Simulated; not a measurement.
Reactions of `O=C(O)[CH2][GaH2]`.

Gas-phase electronic energies from the program, PBE0-D4/def2-TZVP geometries. CCSD(T)/CBS adds triple-zeta CCSD(T) − MP2 to the extrapolated MP2 energy (def2 sets, frozen cores). This one scheme is used for every species, atoms too. For atomizations the MP2-based limit and the directly extrapolated one differ by several kJ/mol either way, and by 10 to 25 for some Ge, Se and Sn compounds, so smaller differences from it don't rank the levels. No spin–orbit coupling; open shells (•) take unrestricted orbitals. Spin–orbit coupling would lower the free atoms: a little for C, O; clearly for Ga. For Ga, Ge outer-core shells are correlated without core-valence functions, so the limit isn't a true one: a few kJ/mol of doubt a bond, and 10 to 20 or more in all where bonds break to atoms. Scalar relativity is left out up to krypton. One conformer a species, not always the lowest. Close contacts that the SMILES don't draw, and that count in the energies: Ga···O 2.50 Å in `O=C(O)[CH2][GaH2]`.

Question: Order these by ΔE at CCSD(T)/CBS, lowest first. (Best estimate.)
A. `O=C(O)[CH2][GaH2]` + HCl → `[Cl][GaH2]` + `CC(=O)O`
B. `O=C(O)[CH2][GaH2]` → `[CH2]` (triplet) + `O=[C](O)[GaH2]`
C. `O=C(O)[CH2][GaH2]` → `[CH3][Ga]1[O]C[O]1`
D. `O=C(O)[CH2][GaH2]` → 2 C• + Ga• + 5 H• + 2 O•
E. `O=C(O)[CH2][GaH2]` + `C[O][GeH2][O]C` → `C[O][GeH2][GaH2]` + `COCC(=O)O`
F. `O=C(O)[CH2][GaH2]` + `C=N` → `C=[N][GaH2]` + `CC(=O)O`
G. `O=C(O)[CH2][GaH2]` + `O[SiH2][SiH3]` → `O=C(O)O[SiH2][SiH3]` + `[CH3][GaH2]`
H. `O=C(O)[CH2][GaH2]` + CH₃OH → `COCC(=O)O` + `[GaH3]`

Answer: A (-1.32 eV), C (-0.75 eV), F (-0.29 eV), G (-0.02 eV), H (+0.98 eV), E (+1.08 eV), B (+4.93 eV), D (+38.56 eV).

Largest T1 diagnostic: 0.017, for `O=[C](O)[GaH2]`.

Wall times of runs on species here (2 to 13 atoms): PBE0-D4/def2-TZVP relaxation (17 runs), 0.65 s to 2.3 min each on 2 to 4 threads, plus one NVIDIA H100 GPU for one of the runs; PBE0-D4/def2-TZVP vibrational analysis (15 runs), 1.5 s to 7.5 min each on 2 to 4 threads. They ran on various AMD EPYC, Arm Neoverse and Intel Xeon processors (where recorded). Some hosts and some GPUs were shared, and the program was a development build.
